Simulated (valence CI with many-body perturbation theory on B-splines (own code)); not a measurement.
## From CI to CI+MBPT in Es76+

Computed by relativistic CI+MBPT: five valence electrons over a frozen Dirac-Fock core [Ar], a basis of 7 s, 7 p, 8 d, 6 f, 4 g, 1 h functions for each j, with the one-electron correlation potential Σ1, the two-electron term Σ2, the three-electron term Σ3, Breit, model QED; selected CI, second order for the rest (own B-spline code, finite nucleus).

No measured spectrum was set against this ion. As an estimate, large intervals hold to a few tenths of a per cent, small ones and those within an open d or f shell to about a per cent. The list stops below the first excitations out of the core. Only levels of the ground parity were solved; by the run's estimate the other parity begins above the list, which can be wrong where configurations are misplaced.

Each rung adds one term. CI alone is the Dirac-Coulomb CI over the frozen core; QED comes last and gives the full result, which names the levels. Energies are above (3d3/2^4 3d5/2) J=5/2 on the same rung, in eV.

Levels are named by their leading jj configuration (3d3/2^4 stands for four electrons in 3d with j = 3/2), which in mixed levels can hold well under half, so a name can repeat and another be missing. Letters in brackets count levels of one name in rising energy.

```tsv
Level	CI alone	Σ1	Σ2	Σ3	Breit	QED	Full
(3d3/2^3 3d5/2^2) J=5/2 [a]	264.75	+0.665	+1.229	+0.202	-4.840	+0.664	262.67
(3d3/2^3 3d5/2^2) J=11/2	285.26	+0.668	+1.396	-0.020	-11.042	+0.663	276.93
(3d3/2^3 3d5/2^2) J=7/2 [a]	281.70	+0.667	+1.040	+0.152	-6.915	+0.662	277.31
(3d3/2^3 3d5/2^2) J=3/2 [a]	283.98	+0.668	+0.763	+0.054	-4.329	+0.662	281.80
(3d3/2^3 3d5/2^2) J=9/2	293.40	+0.671	+1.016	+0.095	-8.614	+0.663	287.23
(3d3/2^3 3d5/2^2) J=5/2 [b]	299.03	+0.673	+0.544	+0.222	-6.769	+0.664	294.36
(3d3/2^3 3d5/2^2) J=7/2 [b]	305.01	+0.674	+0.602	+0.005	-6.993	+0.663	299.96
(3d3/2^3 3d5/2^2) J=1/2	306.84	+0.679	+0.291	+0.181	-4.915	+0.668	303.75
(3d3/2^3 3d5/2^2) J=3/2 [b]	332.74	+0.685	-0.016	+0.108	-3.763	+0.667	330.42
```

The middle columns are the shifts that each term adds.

Question: How does the ionisation energy move along the ladder, and which term matters most?

Answer: CI alone 9901.1, + Σ1 9903.2, + Σ2 9914.7, + Σ3 9915.0, + Breit 9908.4, + QED 9908.3 eV. The largest step is Σ2, 11.5 eV. NIST lists 9910 ± 110 eV (theoretical).

Time and hardware: the calculation behind this took 74 s of wall time on one thread of Arm Neoverse V1. The host was shared, so the time is rough.
